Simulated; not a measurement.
Values are calculated unless marked as measured or tabulated.
All-electron atom: Rh2+ in [Kr] 4d7.

Code: a radial shooting solver on a logarithmic mesh with Libxc functionals. Model: Dirac Kohn-Sham, HCTH/407, spin-unpolarised, spherical densities, finite nucleus; open shells are shared between the two j in proportion to 2j + 1; Fermi nuclear charge, rms radius 4.4945 fm.

Energy parts (hartree):
part                        energy
total                  -4787.03265
kinetic                 4989.89850
electron-nucleus      -11555.59371
Hartree                 1920.14389
exchange-correlation    -141.48132

Orbitals (lengths in bohr, moments of r in powers of bohr):
orbital  occ.  eigenvalue (hartree)     <r^2>
1s1/2       2             -846.6710  0.001439
2s1/2       2             -123.5805   0.02369
2p1/2       2             -114.5555   0.01776
2p3/2       4             -109.2405   0.01910
3s1/2       2             -22.76900    0.1743
3p1/2       2             -19.22539    0.1703
3p3/2       4             -18.30815    0.1797
3d3/2       4             -12.02334    0.1613
3d5/2       6             -11.84173    0.1642
4s1/2       2              -3.82223     1.080
4p1/2       2              -2.73998     1.266
4p3/2       4              -2.59483     1.338
4d3/2     2.8              -0.97100     2.416
4d5/2     4.2              -0.95430     2.470
5s1/2       0              -0.72342     8.123
5p1/2       0              -0.52019     11.26
5p3/2       0              -0.50663     11.74

The highest occupied level is 4d5/2 at -25.968 eV. Summed over all electrons, <r^2> = 30.39 bohr^2, which gives a Langevin (diamagnetic) susceptibility term of -24.1 x 10^-6 cm^3/mol. The electron density at the nucleus is 1.208e+05 e/bohr^3. For comparison, the ionisation energy in NIST's Atomic Spectra Database is 31.060 eV (semi-empirical). In exact Kohn-Sham theory the highest level is minus the ionisation energy, but local and semilocal functionals leave it too shallow, through self-interaction and a potential that decays too fast; potentials with the right tail come closer.

Beside tabulated values, note that spin-unpolarised runs miss the spin-polarisation part of the exchange energy of open shells.

The run behind this took 0.14 s of wall time on one thread (processor not recorded).
